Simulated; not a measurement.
Consider the cleavage of the Ge–Si bond: `CB1O[SiH]1[GeH3]` + `OC[TeH]` → `[GeH3][O]C[TeH]` + `CB1O[SiH2]1`.

Computed with an electronic-structure code on PBE0-D4/def2-TZVP structures; ΔE is electronic, products minus reactants. CBS: MP2 limit from def2 TZ/QZ plus the TZ coupled-cluster correction, frozen cores. Functionals use def2-TZVPP. def2 core potentials past Kr. For Ge, Te outer-core shells are correlated without core-valence functions, which leaves a few kJ/mol of doubt a bond. Scalar relativity is left out up to krypton. Each species was taken in one conformer, which may not be the lowest.

```csv
level,ΔE (kJ/mol)
ωB97X-V,-0.7
PBE,21.6
r2SCAN,10.8
PBE0,17.4
HF/def2-TZVPP,-18.2
HF/CBS(def2),-20.7
MP2/CBS(def2),-1.3
CCSD/CBS(def2),1.2
```

Problem. What does CCSD(T)/CBS give? (Best estimate.)

Solution. Computed: +3.2 kJ/mol. The listed levels differ from it by -3.9, 18.4, 7.6, 14.2, -21.4, -23.9, -4.5, -2.0 kJ/mol.

Largest T1 diagnostic among the species: 0.015.

From PBE to PBE0 (25 % exact exchange), in def2-TZVPP and without D4, ΔE moves by −4.2 kJ/mol. In def2-TZVPP, CCSD(T) changes the Hartree–Fock value by +17.5 kJ/mol (the triples alone add +2.0 kJ/mol) and MP2 changes it by +13.1 kJ/mol.

CCSD(T)/CBS has its own doubt, a few kJ/mol and more with outer-core shells, so smaller differences from it don't rank the levels.

Wall times of runs on species here (7 to 12 atoms): PBE0-D4/def2-TZVPP single point (4 runs), 2.3 to 4 s each on 2 to 4 threads; PBE0-D4/def2-TZVP vibrational analysis (2 runs), 73 to 90 s each on 2 threads. They ran on various Arm Neoverse and Intel Xeon processors. The hosts were shared with other jobs. The program was a development build.
